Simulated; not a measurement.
Program: an electronic-structure code. Geometries: PBE0-D4/def2-TZVP. ΔE: electronic, gas phase. CCSD(T)/CBS adds triple-zeta CCSD(T) − MP2 to the extrapolated MP2 energy (def2 sets, frozen cores). This one scheme is used for every species. DFT in def2-TZVPP. B3LYP here is the variant with VWN-RPA as its local correlation; programs differ in this. HSE06 is defined as in plane-wave codes. For Ge outer-core shells are correlated without core-valence functions, which leaves a few kJ/mol of doubt a bond. Scalar relativity is left out up to krypton. One conformer a species, not always the lowest.

`[CH3][GeH2][C]#C[SiH](C)F` + `N=C=O` → `C[SiH](F)N=C=O` + `C#[C][GeH2][CH3]`  (ligand exchange at the Si–C bond)

**Question.** Is it downhill or uphill in electronic energy at CCSD(T)/CBS, and by how much? (Estimate.)

**Answer.** The program gave: Downhill: ΔE = -15.1 kcal/mol.

**Question.** What do these levels give: HSE06-D4, BHLYP-D4, B2PLYP, B3LYP, CCSD/def2-SVP, CCSD/CBS(def2)? (Best estimate.)

**Answer.** Computed: HSE06-D4 -14.1, BHLYP-D4 -16.8, B2PLYP -15.3, B3LYP -15.3, CCSD/def2-SVP -15.9, CCSD/CBS(def2) -16.0 kcal/mol.

Largest T1 diagnostic among the species: 0.018.

In def2-TZVPP, CCSD(T) changes the Hartree–Fock value by +4.1 kcal/mol (the triples alone add +0.9 kcal/mol) and MP2 changes it by +3.9 kcal/mol. From BLYP to BHLYP (50 % exact exchange), in def2-TZVPP and without D4, ΔE moves by −3.2 kcal/mol.

Wall-clock times of runs on species here (4 to 16 atoms): PBE0-D4/def2-TZVPP single point (4 runs), 1.1 to 8.1 s each on 2 to 4 threads, plus one NVIDIA H100 GPU for one of the runs; PBE0-D4/def2-TZVP vibrational analysis (4 runs), 16 s to 5.2 min each on 2 to 4 threads, plus one NVIDIA H100 GPU for one of the runs. They ran on Arm Neoverse V1 or Arm Neoverse V2 (where recorded). Some hosts and some GPUs were shared with other jobs. The program was a development build.
